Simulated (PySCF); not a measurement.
Al(H)3(HNMe2) (C2H10AlN), SMILES N(C)C.[AlH3] (of its parts, which are bonded in the computed structure), neutral, multiplicity 1. Geometry: PBE-D3(BJ)/def2-SVP. The structure was generated by enumeration; whether it is a known compound was not checked.

The numbers are results of PBE-D3(BJ)/def2-SVP in PySCF, not measurements.

Harmonic wavenumbers (cm⁻¹): 107, 200, 200, 225, 265, 354, 440, 503, 535, 731, 741, 747, 911, 982, 1000, 1050, 1125, 1191, 1221, 1371, 1380, 1399, 1416, 1429, 1430, 1434, 1797, 1797, 1810, 2962, 2964, 3061, 3064, 3097, 3097, 3399. Rotational constants (GHz): 7.552, 3.770, 2.834; symmetry number 1.

Work out the zero-point energy and the ideal-gas rigid-rotor harmonic-oscillator thermochemistry at 298.15 K and 1 atm.

ZPE = ½ Σ hcν = ½ × 49435 cm⁻¹ = 70.67 kcal/mol. H − E(el) = 75.83 kcal/mol. Entropy in cal/(mol K): translation 38.86, rotation 25.79, vibration 15.79, total 80.45. G − E(el) = 51.84 kcal/mol. Cp = 27.79 cal/(mol K). Modes under 150 cm⁻¹ make the vibrational entropy uncertain.
